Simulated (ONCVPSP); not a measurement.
**Plane-wave convergence, ONCV potential for Ni**

| Quantity | Value |
| --- | --- |
| Element | Ni (Z = 28) |
| Generator | ONCVPSP 4.0.1 |
| Type | optimised norm-conserving Vanderbilt (ONCV) |
| Functional | LDA (Perdew-Zunger) |
| Relativity | scalar-relativistic |
| Frozen core | [Ne] |
| Valence charge | 18 |
| Reference configuration | 3s2 3p6 3d8 4s2 |
| Partial waves | 3s+4s: rc 1.25 bohr, ncon 4, nbas 8, qcut 8.4 1/bohr, 2 projectors; 3p: rc 1.20 bohr, ncon 5, nbas 9, qcut 12 1/bohr, 2 projectors, debl 1.3 Ha; 3d: rc 1.10 bohr, ncon 3, nbas 7, qcut 13.2 1/bohr, 3 projectors, debl 1.6 Ha |
| Local potential | polynomial inside 0.80 bohr (lpopt 4, dvloc0 0 Ha) |
| Core correction | Teter function, fcfact 5.5, rcfact 1.55 |

In the p channel the program set the typed energies aside and used -2.619, 0.250 Ha.

For each optimised wave give the share of its norm inside rc, the residual kinetic energy above qcut (Ha) and the cutoffs (Ha) for errors of 10, 1, 0.1 and 0.01 mHa per electron.

```
         wave  norm inside rc  residual KE  10 mHa  1 mHa  0.1 mHa  0.01 mHa
           3s           0.948      4.5e-05    11.3   25.6     32.8      99.7
           4s           0.040      3.4e-05     8.4   21.6     31.6      56.1
           3p           0.900      1.9e-07    33.1   42.2     49.9      56.5
p projector 2           0.050      8.2e-08    24.8   34.9     43.5      50.5
           3d           0.666      1.0e-05    60.3   71.0     79.2      89.5
d projector 2           0.118      9.4e-06    57.3   69.6     79.1      88.0
d projector 3           0.065      2.1e-05    58.7   71.9     81.5      92.8
```

The occupied waves need 71 Ha and 79 Ha for 1 and 0.1 mHa.

Time and hardware: the ONCVPSP run behind this took 12 s of wall time on one thread (processor not recorded).
